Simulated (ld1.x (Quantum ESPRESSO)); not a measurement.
## Before and after: TM semilocal potential for Pu

ld1.x (Quantum ESPRESSO) 7.5 input, shortened:

```
&input
   title='Pu', zed=94., rel=1, dft='PBE', iswitch=3,
   config='[Rn] 5f6 6d0 7s0 7p0'
 /
 &inputp
   pseudotype=1, tm=.true., lloc=1,
   nlcc=.false.
 /
4
6S  1  0   2.00   0.00  2.15  2.15  0.0
6D  3  2   0.00   0.00  2.70  2.70  0.0
5F  4  3   6.00   0.00  1.40  1.40  0.0
6P  2  1   6.00   0.00  1.95  1.95  0.0
 &test
   configts(1)='5f6 6s2 6p6 6d0 7s0 7p0'
 /
```

All-electron outer shells of the reference configuration (PBE, scalar-relativistic, ld1.x):

```json
{"shell": "5p", "level (eV)": "-236.20", "outermost node (bohr)": "0.39", "outermost maximum (bohr)": "0.67"}
{"shell": "5d", "level (eV)": "-119.20", "outermost node (bohr)": "0.41", "outermost maximum (bohr)": "0.76"}
{"shell": "6s", "level (eV)": "-62.41", "outermost node (bohr)": "0.75", "outermost maximum (bohr)": "1.29"}
{"shell": "6p", "level (eV)": "-35.74", "outermost node (bohr)": "0.85", "outermost maximum (bohr)": "1.56"}
{"shell": "5f", "level (eV)": "-15.21", "outermost node (bohr)": "0.42", "outermost maximum (bohr)": "0.99"}
{"shell": "7s", "level (eV)": "-14.60", "outermost node (bohr)": "1.68", "outermost maximum (bohr)": "3.18"}
{"shell": "6d", "level (eV)": "-13.14", "outermost node (bohr)": "1.03", "outermost maximum (bohr)": "2.27"}
{"shell": "7p", "level (eV)": "-9.71", "outermost node (bohr)": "2.11", "outermost maximum (bohr)": "4.08"}
```

Change: all radii scaled by about 1.03 (s 2.22, p 2.02, d 2.80, f 1.44 bohr).

Cutoffs: the cutoffs (Ry, on a coarse ladder) from which the occupation-weighted sum of valence levels, in a spherical-Bessel basis at the reference potential, stays within 10 and 1 mRy of its value at 400 Ry; they do not see the model core or the augmentation charge, which bear on the density cutoff. Errors are all-electron minus pseudo energies relative to the spin-unpolarised reference configuration.

**Question.** How do hardness, ghosts and transferability respond?

**Answer.** The potential gets neither clearly harder nor softer (120 Ry and 140 Ry → 120 Ry and 140 Ry); the f channel sets the loose cutoff, while the largest relative change is in p, which becomes softer; of the 7 tests that both files solve, the error grows in 6 and shrinks in 0 by more than 15 % and 0.3 meV (median size 1486.4 → 2079.8 meV); neither file shows a bound ghost at the reference potential, the only one tested. More of the atom is replaced by a form fitted at one configuration, so other configurations suffer. A semilocal file is local in each channel, so a ghost entry of none says nothing of the separable form that plane-wave codes build from it.

| quantity | base | changed |
| --- | --- | --- |
| cutoff, loose | 120 Ry | 120 Ry |
| cutoff, tight | 140 Ry | 140 Ry |
| loose cutoff by channel (10 mRy a level) | s 18 Ry, f 100 Ry, p 25 Ry | s 18 Ry, f 100 Ry, p 21 Ry |
| bound ghosts | none | none |
| error for 5f6 6s2 6p6 6d0 7s2 7p0, meV [ΔE -18.05 eV] | +1679 | +2385 |
| error for 5f6 6s2 6p6 6d0 7s1 7p0, meV [ΔE -11.72 eV] | +1111 | +1566 |
| error for 5f5 6s2 6p6 6d0 7s0 7p0, meV [ΔE 21.66 eV] | +49 | +61 |
| error for 5f5 6s2 6p6 6d1 7s1 7p0, meV [ΔE -9.30 eV] | +1486 | +2080 |
| error for 5f5 6s2 6p6 6d0 7s2 7p0, meV [ΔE -10.89 eV] | +3104 | +4287 |
| error for 5f6 6s2 6p5 6d0 7s2 7p0, meV [ΔE 8.83 eV] | +2680 | +3751 |
| error for 5f6 6s2 6p6 6d1 7s0 7p0, meV [ΔE -9.52 eV] | +1.5 | +1.6 |

Base: These tests converged, but a pseudo level misses the all-electron one widely, so the file describes the atom poorly there or has found another state: 5f6 6s2 6p6 6d0 7s2 7p0: 5f by 1.0 eV; 5f5 6s2 6p6 6d0 7s0 7p0: empty 7s by 2.4 eV. Changed file: These tests converged, but a pseudo level misses the all-electron one widely, so the file describes the atom poorly there or has found another state: 5f6 6s2 6p6 6d0 7s2 7p0: 5f by 1.4 eV; 5f5 6s2 6p6 6d0 7s0 7p0: empty 7s by 3.3 eV; 5f5 6s2 6p6 6d0 7s2 7p0: 5f by 2.3 eV.

Run times: of two timed runs behind this, the shorter needed 2.6 s of wall time and the longer 3.9 s, on one thread (processor not recorded).
